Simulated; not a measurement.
Reactions of C$_{5}$H$_{10}$O (`CC1(C)COC1`).

Calculated with an electronic-structure code (gas phase, PBE0-D4/def2-TZVP geometries, no zero-point term in ΔE). CBS: MP2 limit from def2 TZ/QZ plus the TZ coupled-cluster correction, frozen cores. Double bonds are as drawn, so ΔE can hold a change between cis and trans. One conformer a species, not always the lowest. Close contacts that the SMILES don't draw, and that count in the energies: O···B 1.66 Å in `BC(O)O`; O···B 1.65 Å in `BC(O)OC`.

| reaction | MP2/CBS(def2) (kJ/mol) |
| --- | --- |
| `CC1(C)COC1` + `NB(F)F` → `CNB(F)F` + `CC1COC1` | 52 |
| `CC1(C)COC1` + `C[SiH](N)O` → `CO[SiH](C)N` + `CC1COC1` | 76 |
| `CC1(C)COC1` + `BC(O)O` → `BC(O)OC` + `CC1COC1` | 58 |
| `CC1(C)COC1` + `O/C=C\Cl` → `C/C(Cl)=C\O` + `CC1COC1` | 15 |

**Question.** Give the CCSD(T)/CBS values in the same order. (An estimate is asked.)

**Answer.** The program gave: 47, 70, 52, 15 kJ/mol.

Largest T1 diagnostic: 0.013, for `BC(O)O`.

Wall times of runs on species here: PBE0-D4/def2-TZVP vibrational analysis (8 runs), 53 s to 3.3 min each. They ran on 2 to 4 threads of various AMD EPYC, Arm Neoverse and Intel Xeon processors (where recorded), plus one NVIDIA H100 GPU for one of the runs. Some shared hosts and GPUs; development build.
